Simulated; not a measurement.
Ac5+, configuration [Hg] 6p4. Calculated with a radial shooting solver on a logarithmic mesh with Libxc functionals: non-relativistic Kohn-Sham, LB94 model potential, spin-polarised, spherical densities, point nucleus; open shells are filled with parallel spins first (spin-orbit coupling, left out, can overturn this in heavy ions); relativity is left out, which matters for an element this heavy.

Normalised radial functions P(r) = r R(r), r in bohr:

r	5p down	6p up	6p down
0.000875	0.0013	0.0006	0.0006
0.001176	0.0023	0.0010	0.0010
0.001569	0.0040	0.0018	0.0018
0.002109	0.0070	0.0031	0.0032
0.002836	0.0123	0.0055	0.0056
0.003813	0.0213	0.0095	0.0097
0.005086	0.0357	0.0159	0.0163
0.006837	0.0597	0.0266	0.0271
0.009193	0.0967	0.0431	0.0440
0.01226	0.1490	0.0664	0.0677
0.01648	0.2201	0.0980	0.1000
0.02216	0.3001	0.1336	0.1363
0.02956	0.3615	0.1608	0.1641
0.03974	0.3588	0.1593	0.1626
0.05343	0.2272	0.1002	0.1023
0.07184	-0.0576	-0.0270	-0.0276
0.09581	-0.3856	-0.1725	-0.1761
0.1288	-0.5178	-0.2283	-0.2331
0.1732	-0.1930	-0.0783	-0.0799
0.231	0.4308	0.1998	0.2040
0.3106	0.7547	0.3236	0.3303
0.4176	0.2352	0.0523	0.0534
0.5569	-0.7418	-0.3745	-0.3822
0.7488	-1.3058	-0.4441	-0.4530
1.007	-1.0602	0.0545	0.0556
1.353	-0.4872	0.6781	0.6900
1.805	-0.1294	0.8782	0.8811
2.427	-0.0168	0.6149	0.6045
3.263	-0.0009	0.2372	0.2302
4.352	0.0000	0.0471	0.0455
5.851	0.0000	0.0036	0.0035

5p down: eigenvalue -221.65 eV, 3 radial nodes at r = 0.0683, 0.190, 0.449 bohr, <r> = 0.839 bohr, 90 % of the charge inside 1.19 bohr. 6p up: eigenvalue -69.984 eV, 4 radial nodes at r = 0.0681, 0.189, 0.432, 0.983 bohr, <r> = 1.88 bohr, 90 % of the charge inside 2.65 bohr. 6p down: eigenvalue -69.750 eV, 4 radial nodes at r = 0.0681, 0.189, 0.432, 0.983 bohr, <r> = 1.86 bohr, 90 % of the charge inside 2.63 bohr.

The calculation behind this took 0.27 s (wall time) on one thread (processor not recorded).
